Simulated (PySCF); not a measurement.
## Simulated absorption spectrum

Species: C6H9PS.
SMILES: `p1csc(c1C)CC`

Computed with TDDFT wB97X-D/def2-SVPD, vertical, gas phase, core orbitals frozen in the response in PySCF 2.14.0, density-fitted response routines. The structure is a single GFN2-xTB conformer in the gas phase; no vibrational or solvent corrections. Torsions of this conformer, `[CH3:1][CH2:2][c:3]1[s:4][cH:5][p:6][c:7]1[CH3:8]`: C1–C2–C3–S4 -85°.

Computed states:

```
state  E (eV)       f
   S1    4.92   0.069
   S2    5.02   0.080
   S3    5.30  0.0080
   S4    5.59  0.0021
   S5    6.01  0.0021
   S6    6.30   0.212
   S7    6.67   0.151
   S8    6.70  0.0089
```

Broadening: Gaussians 0.25 eV wide at half height, area fixed by f = 4.319×10⁻⁹ ∫ε dν̃. The width is an assumption, not a result. The curve ends short of the highest state used, and states not computed would add to its high-energy end.

Task: Give the broadened spectrum and its maxima.

Result: 
```csv
E (eV),ε (L mol⁻¹ cm⁻¹)
4.54,15
4.61,123
4.68,681
4.74,2144
4.81,5699
4.88,10543
4.95,13911
5.02,13253
5.08,9796
5.15,5153
5.22,2290
5.29,1235
5.35,866
5.42,527
5.49,319
5.56,261
5.63,222
5.69,154
5.76,82
5.83,78
5.90,163
5.97,410
6.03,1167
6.10,4166
```

Maxima: 249 nm (4.97 eV), ε about 14000, made up of S1 (45%) and S2 (55%) (ε in L mol⁻¹ cm⁻¹; maxima over ε = 5, shares over 10%). At its high-energy end, 6.10 eV, the curve is still rising (ε about 4200, from S6).

Task: What would ε be at 4.97 eV, the highest of these maxima, with half the width (0.125 eV)?

Result: About 19500 L mol⁻¹ cm⁻¹ against 14200, a factor of about 1.4; a lone state at its own centre would give exactly 2.

Task: On this curve, what absorbance would a 10⁻³ mol/L sample give at 254 nm over a 1 cm path?

Result: 254 nm is 4.881 eV, where ε is about 11000 L mol⁻¹ cm⁻¹, so A = ε c l ≈ 11 (Beer–Lambert, with the gas-phase spectrum and the assumed width).

Task: Coming from long wavelengths, where does ε first pass 100 L mol⁻¹ cm⁻¹?

Result: At about 269 nm (4.60 eV), 0.31 eV below S1.

Run time: the TDDFT wB97X-D/def2-SVPD run behind this (17 atoms in its input) took 82 s (wall time) on one thread of Arm Neoverse V1, with a peak memory of 1.1 GiB. The host was shared with other jobs, which can slow a run.
